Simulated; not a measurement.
Results of a calculation; reference values are marked as such.
Correlation energies from several functionals, in hartree. Species: At2+ [Hg] 6p3; Rh15+ [Ar] 3d10 4s2. Code: a radial shooting solver on a logarithmic mesh with Libxc functionals. Model: non-relativistic Kohn-Sham, exchange-only B88, spin-polarised, spherical densities, point nucleus. Every spin shell is full or empty, so the densities are truly spherical. Functionals are evaluated on that one density, not self-consistently.

| functional | At2+ | Rh15+ |
|---|---|---|
| PW92 | -8.7618 | -3.2313 |
| PBEsol | -5.7761 | -1.8512 |
| P86 | -5.8013 | -1.8894 |
| PW91 | -5.5404 | -1.7843 |
| AM05 | -8.2681 | -2.9933 |
| revTPSS | -5.2002 | -1.6324 |
| B95 | -6.4274 | -2.0989 |
| Tao-Mo | -5.0491 | -1.5505 |

Of two timed runs behind this, the shorter took 0.22 s of wall time and the longer 0.45 s, on one thread of Arm Neoverse N1. The hosts were shared with other jobs.
